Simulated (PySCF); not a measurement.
These 2 structures share the formula C8H11Cl. Level of theory: PBE0-D3(BJ)/def2-SVP geometry optimisation, gas phase (PySCF 2.14.0). Energies are electronic, without zero-point or thermal terms, for one conformer each. No frequencies were run at this level. Point groups hold within 0.08 Å.

Question: Rank from lowest to highest electronic energy at this level (kcal/mol).
A. `[Cl:1]/[C:2]1=[CH:3]/[CH2:4][CH2:5]/[CH:6]=[CH:7]\[CH2:8][CH2:9]1` with C2–C3–C4–C5 -19°, C3–C4–C5–C6 -57°, C4–C5–C6–C7 82°, C6–C7–C8–C9 -16°
B. `[Cl:1][C:2]1=[C:3]=[CH:4][CH2:5][CH2:6][CH2:7][CH2:8][CH2:9]1` with C3–C4–C5–C6 -10°, C4–C5–C6–C7 -64°, C5–C6–C7–C8 113°, C6–C7–C8–C9 -78°

Answer: A (0.0), B (14.7).

As drawn, the higher has cumulated double bonds, which the lower lacks.

```
            SMILES      E (Eh)  E rel (kcal/mol)  dipole (D)  point group      A, B, C (MHz)
Cl/C1=C/CC/C=C\CC1  -770.76097               0.0        1.81           C1  2166, 1055, 806.0
    ClC1=C=CCCCCC1  -770.73756              14.7        2.25           C1  1940, 1124, 877.2
```

Cost: of two timed runs behind this (PBE0-D3(BJ)/def2-SVP geometry optimisation; inputs of 20 atoms), the shorter needed 1.9 min of wall time and the longer 2.6 min, on one thread of Arm Neoverse V2. The hosts were shared, so the times are rough.
